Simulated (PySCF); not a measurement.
Level of theory: B3LYP-D3(BJ)/def2-TZVP // BP86-D3(BJ)/def2-SVP run with PySCF. All species are isolated molecules in the gas phase. One relaxed conformer stands for a flexible species; it need not be the lowest. B3LYP has the VWN-RPA correlation part, as in Gaussian. 

Reference species: [W(OH)(CH3)5] (neutral, multiplicity 1).

| Quantity | Value |
|---|---|
| charge on the central atom (Mulliken) | 1.24 e |
| HOMO–LUMO gap | 4.81 eV |
| HOMO | -7.01 eV |

Changed species: [W(OH)3(CH3)3] (3 of 6 OH replaced by CH3; the reference has 5 of 6 OH replaced by CH3).

Question: Give the shifts of the charge on the central atom (Mulliken), HOMO–LUMO gap and HOMO.

Answer: the charge on the central atom (Mulliken) rises by 0.17 e, to 1.41 e; the HOMO–LUMO gap rises by 0.48 eV, to 5.29 eV; the HOMO falls by 0.36 eV, to -7.37 eV.
